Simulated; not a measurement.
Species: the thorium ion Th78+. Configuration: [Ne] 3s2.

All-electron calculation, scalar-relativistic Kohn-Sham, BLYP, spin-polarised, spherical densities, finite nucleus; Fermi nuclear charge, rms radius 5.7848 fm. Program: a radial shooting solver on a logarithmic mesh with Libxc functionals.

Energy parts (Ry):
| part | energy |
|---|---|
| total | -36076.0807 |
| kinetic | 44213.4736 |
| electron-nucleus | -82336.2937 |
| Hartree | 2425.1937 |
| exchange-correlation | -378.4543 |

Orbitals (lengths in bohr, moments of r in powers of bohr):
orbital  occ.  eigenvalue (Ry)      <r>
1s          2        -8641.129  0.01409
2s          2        -2032.248  0.05853
2p          6        -1791.667  0.05398
3s          2        -831.6468   0.1415

The highest occupied level is 3s at -11315.1 eV. Summed over all electrons, <r^2> = 0.07580 bohr^2, which gives a Langevin (diamagnetic) susceptibility term of -0.06 x 10^-6 cm^3/mol. The density falls to 0.001 e/bohr^3 at r = 0.42 bohr. For comparison, the ionisation energy in NIST's Atomic Spectra Database is 11340 eV (theoretical). In exact Kohn-Sham theory the highest level is minus the ionisation energy, but local and semilocal functionals leave it too shallow, through self-interaction and a potential that decays too fast; potentials with the right tail come closer. The electron density at the nucleus is 5.728e+06 e/bohr^3 (large components only).

Beside tabulated values, note that scalar-relativistic runs lack spin-orbit coupling.

Time and hardware: the calculation behind this took 0.13 s on one thread of Arm Neoverse N1. The host was shared with other jobs.
